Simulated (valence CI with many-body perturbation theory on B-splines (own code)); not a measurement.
Lr⁸⁷⁺: electric-dipole lines

Calculated by valence CI with perturbative core correlation (CI+MBPT): six valence electrons over a frozen Dirac-Fock core [Ne], a basis of 9 s, 9 p, 8 d, 6 f, 3 g, 1 h functions for each j, with the one-electron correlation potential Σ1, the two-electron term Σ2, the three-electron term Σ3, Breit, model QED; selected CI, second order for the rest, scaled by the run's own slope (own B-spline code, finite nucleus).

No measured spectrum was set against this ion. As an estimate, large intervals hold to a few tenths of a per cent, small ones and those within an open d or f shell to about a per cent. Among the levels kept, up to 1400 cm⁻¹ of a level comes from second order outside the variational space, and about a tenth of that is noise between levels of different J, which matters for small intervals.

Lines 151 to 189 of 189 in falling wavelength, among levels below 21161 × 10³ cm⁻¹, chosen from the strongest by gf and those to the six lowest levels. Wavelengths and rates use the calculated energies. Electric multipoles are in the length gauge with retardation, E1 and E2 with the static RPA response of the core. Weak lines are less certain than strong ones. Lines between different terms over intervals too small for the method are left out, as are lines whose strength nearly cancels. The highest levels of a list are the least certain.

Levels are named by their leading jj configuration (3d3/2^4 stands for four electrons in 3d with j = 3/2), which in mixed levels can hold well under half, so a name can repeat and another be missing. Letters in brackets count levels of one name in rising energy.

| λ vac (nm) | Upper | Lower | A (s⁻¹) | S (a.u.) with core polarisation | S without |
| --- | --- | --- | --- | --- | --- |
| 0.5711 | (3s 3p1/2^2 3p3/2^2 3d3/2) J=1 [b] | (3s^2 3p1/2^2 3p3/2 3d3/2) J=1 | 5.72e+11 | 1.58e-04 | 1.59e-04 |
| 0.5700 | (3s^2 3p1/2 3p3/2 3d3/2^2) J=2 | (3s^2 3p1/2^2 3p3/2 3d3/2) J=1 | 1.28e+12 | 5.86e-04 | 5.92e-04 |
| 0.5698 | (3s^2 3p1/2 3p3/2 3d3/2^2) J=2 | (3s^2 3p1/2^2 3p3/2 3d3/2) J=3 | 2.91e+11 | 1.33e-04 | 1.34e-04 |
| 0.5693 | (3s^2 3p1/2 3p3/2^2 3d3/2) J=1 [b] | (3s^2 3p1/2^2 3p3/2^2) J=0 | 4.76e+12 | 1.30e-03 | 1.31e-03 |
| 0.5679 | (3s^2 3p1/2 3p3/2^2 3d3/2) J=1 [a] | (3s^2 3p1/2^2 3p3/2^2) J=2 | 3.74e+12 | 1.01e-03 | 1.02e-03 |
| 0.5674 | (3s 3p1/2^2 3p3/2^2 3d3/2) J=1 [b] | (3s^2 3p1/2^2 3p3/2 3d3/2) J=2 | 1.22e+13 | 3.29e-03 | 3.32e-03 |
| 0.5670 | (3s^2 3p1/2 3p3/2 3d3/2^2) J=1 | (3s^2 3p1/2^2 3p3/2 3d3/2) J=0 | 1.53e+12 | 4.13e-04 | 4.17e-04 |
| 0.5668 | (3s^2 3p1/2 3p3/2 3d3/2^2) J=1 | (3s^2 3p1/2^2 3p3/2 3d3/2) J=1 | 5.08e+11 | 1.37e-04 | 1.38e-04 |
| 0.5665 | (3s 3p1/2^2 3p3/2^2 3d3/2) J=0 | (3s^2 3p1/2^2 3p3/2 3d3/2) J=1 | 1.49e+13 | 1.34e-03 | 1.35e-03 |
| 0.5663 | (3s^2 3p1/2 3p3/2 3d3/2^2) J=2 | (3s^2 3p1/2^2 3p3/2 3d3/2) J=2 | 3.00e+12 | 1.34e-03 | 1.36e-03 |
| 0.5662 | (3s^2 3p1/2 3p3/2 3d3/2^2) J=3 [a] | (3s^2 3p1/2^2 3p3/2 3d3/2) J=3 | 9.79e+12 | 6.14e-03 | 6.20e-03 |
| 0.5647 | (3s^2 3p1/2 3p3/2^2 3d3/2) J=2 [a] | (3s^2 3p1/2^2 3p3/2^2) J=2 | 8.96e+10 | 3.98e-05 | 4.01e-05 |
| 0.5633 | (3s 3p1/2^2 3p3/2^2 3d3/2) J=2 [b] | (3s^2 3p1/2^2 3p3/2 3d3/2) J=1 | 7.76e+11 | 3.42e-04 | 3.46e-04 |
| 0.5632 | (3s^2 3p1/2 3p3/2 3d3/2^2) J=1 | (3s^2 3p1/2^2 3p3/2 3d3/2) J=2 | 4.07e+12 | 1.08e-03 | 1.09e-03 |
| 0.5631 | (3s 3p1/2^2 3p3/2^2 3d3/2) J=2 [b] | (3s^2 3p1/2^2 3p3/2 3d3/2) J=3 | 1.55e+13 | 6.81e-03 | 6.88e-03 |
| 0.5627 | (3s^2 3p1/2 3p3/2 3d3/2^2) J=3 [a] | (3s^2 3p1/2^2 3p3/2 3d3/2) J=2 | 4.47e+12 | 2.75e-03 | 2.78e-03 |
| 0.5620 | (3s^2 3p1/2 3p3/2^2 3d3/2) J=3 [a] | (3s^2 3p1/2^2 3p3/2^2) J=2 | 8.96e+11 | 5.50e-04 | 5.56e-04 |
| 0.5614 | (3s^2 3p1/2 3p3/2^2 3d3/2) J=1 [b] | (3s^2 3p1/2^2 3p3/2^2) J=2 | 6.36e+12 | 1.67e-03 | 1.68e-03 |
| 0.5600 | (3s^2 3p1/2 3p3/2 3d3/2^2) J=3 [b] | (3s^2 3p1/2^2 3p3/2 3d3/2) J=3 | 7.89e+12 | 4.79e-03 | 4.83e-03 |
| 0.5600 | (3s^2 3p1/2 3p3/2 3d3/2^2) J=4 | (3s^2 3p1/2^2 3p3/2 3d3/2) J=3 | 2.12e+13 | 1.65e-02 | 1.67e-02 |
| 0.5597 | (3s 3p1/2^2 3p3/2^2 3d3/2) J=2 [b] | (3s^2 3p1/2^2 3p3/2 3d3/2) J=2 | 2.72e+11 | 1.17e-04 | 1.19e-04 |
| 0.5569 | (3s 3p1/2^2 3p3/2^2 3d3/2) J=1 [c] | (3s^2 3p1/2^2 3p3/2 3d3/2) J=0 | 3.64e+13 | 9.32e-03 | 9.42e-03 |
| 0.5567 | (3s 3p1/2^2 3p3/2^2 3d3/2) J=1 [c] | (3s^2 3p1/2^2 3p3/2 3d3/2) J=1 | 2.95e+13 | 7.55e-03 | 7.63e-03 |
| 0.5566 | (3s^2 3p1/2 3p3/2 3d3/2^2) J=3 [b] | (3s^2 3p1/2^2 3p3/2 3d3/2) J=2 | 4.64e+13 | 2.76e-02 | 2.80e-02 |
| 0.5552 | (3s 3p1/2^2 3p3/2^2 3d3/2) J=2 [c] | (3s^2 3p1/2^2 3p3/2 3d3/2) J=1 | 4.68e+13 | 1.98e-02 | 2.00e-02 |
| 0.5550 | (3s 3p1/2^2 3p3/2^2 3d3/2) J=2 [c] | (3s^2 3p1/2^2 3p3/2 3d3/2) J=3 | 6.22e+11 | 2.62e-04 | 2.65e-04 |
| 0.5537 | (3s^2 3p1/2 3p3/2^2 3d3/2) J=2 [b] | (3s^2 3p1/2^2 3p3/2^2) J=2 | 3.28e+12 | 1.37e-03 | 1.39e-03 |
| 0.5532 | (3s 3p1/2^2 3p3/2^2 3d3/2) J=1 [c] | (3s^2 3p1/2^2 3p3/2 3d3/2) J=2 | 2.05e+12 | 5.14e-04 | 5.21e-04 |
| 0.5516 | (3s 3p1/2^2 3p3/2^2 3d3/2) J=2 [c] | (3s^2 3p1/2^2 3p3/2 3d3/2) J=2 | 4.45e+13 | 1.84e-02 | 1.86e-02 |
| 0.5488 | (3s^2 3p1/2 3p3/2^2 3d3/2) J=1 [c] | (3s^2 3p1/2^2 3p3/2^2) J=0 | 1.04e+13 | 2.55e-03 | 2.58e-03 |
| 0.5481 | (3s^2 3p1/2 3p3/2^2 3d3/2) J=3 [b] | (3s^2 3p1/2^2 3p3/2^2) J=2 | 5.73e+13 | 3.26e-02 | 3.30e-02 |
| 0.5440 | (3s^2 3p1/2 3p3/2^2 3d3/2) J=2 [c] | (3s^2 3p1/2^2 3p3/2^2) J=2 | 9.53e+13 | 3.79e-02 | 3.83e-02 |
| 0.5433 | (3s^2 3p1/2 3p3/2^2 3d3/2) J=1 [d] | (3s^2 3p1/2^2 3p3/2^2) J=0 | 7.89e+13 | 1.87e-02 | 1.89e-02 |
| 0.5415 | (3s^2 3p1/2 3p3/2^2 3d3/2) J=1 [c] | (3s^2 3p1/2^2 3p3/2^2) J=2 | 6.58e+13 | 1.55e-02 | 1.56e-02 |
| 0.5361 | (3s^2 3p1/2 3p3/2^2 3d3/2) J=1 [d] | (3s^2 3p1/2^2 3p3/2^2) J=2 | 7.67e+13 | 1.75e-02 | 1.77e-02 |
| 0.4845 | (3s^2 3p1/2 3p3/2^2 3d5/2) J=1 | (3s^2 3p1/2^2 3p3/2^2) J=0 | 6.19e+10 | 1.04e-05 | 1.06e-05 |
| 0.4837 | (3s^2 3p1/2 3p3/2^2 3d5/2) J=3 | (3s^2 3p1/2^2 3p3/2^2) J=2 | 9.72e+09 | 3.80e-06 | 3.85e-06 |
| 0.4788 | (3s^2 3p1/2 3p3/2^2 3d5/2) J=1 | (3s^2 3p1/2^2 3p3/2^2) J=2 | 1.24e+10 | 2.01e-06 | 2.03e-06 |
| 0.4742 | (3s^2 3p1/2 3p3/2^2 3d5/2) J=2 | (3s^2 3p1/2^2 3p3/2^2) J=2 | 3.54e+08 | 9.32e-08 | 9.49e-08 |

The run behind this took 8.7 min of wall time on one thread of Intel Xeon at 2.3 GHz. The host was shared with other jobs.
